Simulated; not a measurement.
Reactions of C2H6FNSi (`C=C(F)[SiH2]N`).

Calculated with an electronic-structure code (gas phase, PBE0-D4/def2-TZVP geometries, no zero-point term in ΔE). CBS: MP2 limit from def2 TZ/QZ plus the TZ coupled-cluster correction, frozen cores. This one scheme is used for every species. Functionals use def2-TZVPP. def2 core potentials past Kr. For Sn outer-core shells are correlated without core-valence functions, which leaves a few kJ/mol of doubt a bond. One conformer a species, not always the lowest.

| reaction | PBE-D4 (kJ/mol) | CCSD(T)/CBS(def2) (kJ/mol) |
| --- | --- | --- |
| `C=C(F)[SiH2]N` + `[NH2][SnH3]` → `C=C(F)[NH][SnH3]` + `N[SiH3]` | 10 | 17 |
| `C=C(F)[SiH2]N` + H₂ → `C=C(F)[SiH3]` + NH₃ | 28 | 32 |
| `C=C(F)[SiH2]N` + H₂O → `C=C(F)[SiH2]O` + NH₃ | -37 | -37 |
| `C=C(F)[SiH2]N` + `BO` → `BO[SiH2]N` + `C=CF` | -89 | -103 |
| `C=C(F)[SiH2]N` + `NCN` → `NCN[SiH2]N` + `C=CF` | -56 | -62 |
| `C=C(F)[SiH2]N` → `C=CF` + `N[SiH]` | 150 | 157 |
| `C=C(F)[SiH2]N` + `[AlH3]` → `C=C(F)[SiH2][AlH2]` + NH₃ | 26 | 44 |
| `C=C(F)[SiH2]N` + `SS` → `N[SiH2]SS` + `C=CF` | -73 | -71 |
| `C=C(F)[SiH2]N` + `CO[SiH3]` → `CO[SiH2][SiH2]N` + `C=CF` | 0 | 15 |
| `C=C(F)[SiH2]N` + `C=N` → `C=N[SiH2]N` + `C=CF` | -41 | -45 |

Largest T1 diagnostic: 0.015, for `N[SiH]`.

Wall times of runs on species here (2 to 14 atoms): PBE-D4/def2-TZVPP single point (23 runs), 0.1 to 3.6 s each; CCSD(T)/def2-TZVPP single point (23 runs), 0.1 s to 6.6 min each. They ran on 2 to 4 threads of various AMD EPYC, Arm Neoverse and Intel Xeon processors (where recorded). Some hosts were shared, so the times are rough. The program was a development build.
